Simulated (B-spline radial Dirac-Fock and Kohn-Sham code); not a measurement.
# Run log: Ac

ΔSCF core binding energies without Breit or QED terms, calculated with an atomic code on a B-spline grid. Keys: rel is the Hamiltonian (dirac, or spin-free x2c and nr, where L3 and M5 stand for the whole 2p and 3d shells), method is hf or an exchange,correlation pair (spin-unpolarised, also for the hole states), nuc the nuclear model, radius_factor scales its radius, rmax is the box in bohr, h the logarithmic mesh step, order the B-spline order, points the quadrature points per cell, c_factor scales the speed of light, and damp, ndamp, maxit and tol steer the iteration. The run stops when the commutator error falls below 10·tol·max(1, Z/10), or the numerical noise floor, and the energy has settled to about 1e-8 Ha; the virial ratio is −V/T.

Input (task.json):

```json
{"items": [{"Z": 89, "q": 0, "cfg": [[1, 0, 2], [2, 0, 2], [2, 1, 6], [3, 0, 2], [3, 1, 6], [3, 2, 10], [4, 0, 2], [4, 1, 6], [4, 2, 10], [4, 3, 14], [5, 0, 2], [5, 1, 6], [5, 2, 10], [6, 0, 2], [6, 1, 6], [6, 2, 1], [7, 0, 2]], "A": 227, "rrms": 5.6697, "do": "settings", "holes": ["K", "L3", "M5"],
  "settings": [{"rel": "dirac", "method": "hf", "nuc": "sphere", "radius_factor": 1.0, "rmax": 25.0, "h": 0.3, "order": 8, "points": 10, "c_factor": 1.0, "maxit": 60, "damp": 0.2, "ndamp": 3, "tol": 1e-08}]}]}
```

Command: `python xray2_run.py task.json out`

Ground-state iterations:

```
iter   energy (Ha)        error
   1   -25760.42831707  3.10e+00
   2   -25762.06595619  1.44e-01
   3   -25762.22124446  3.26e-02
   4   -25762.22606521  8.46e-03
   5   -25762.22650253  6.03e-03
   6   -25762.22679843  4.45e-04
   7   -25762.22680750  1.69e-04
   8   -25762.22680891  2.17e-05
   9   -25762.22680895  8.09e-06
  10   -25762.22680896  1.43e-06
  11   -25762.22680896  1.35e-07
```

The ground state converged in 11 iterations, with total energy -25762.22681 Ha, virial ratio 1.83177 and highest orbital energy -4.69 eV. ΔSCF binding energies: K (1s) 107413.8 eV, L3 (2p3/2) 15929.2 eV, M5 (3d5/2) 3233.0 eV.
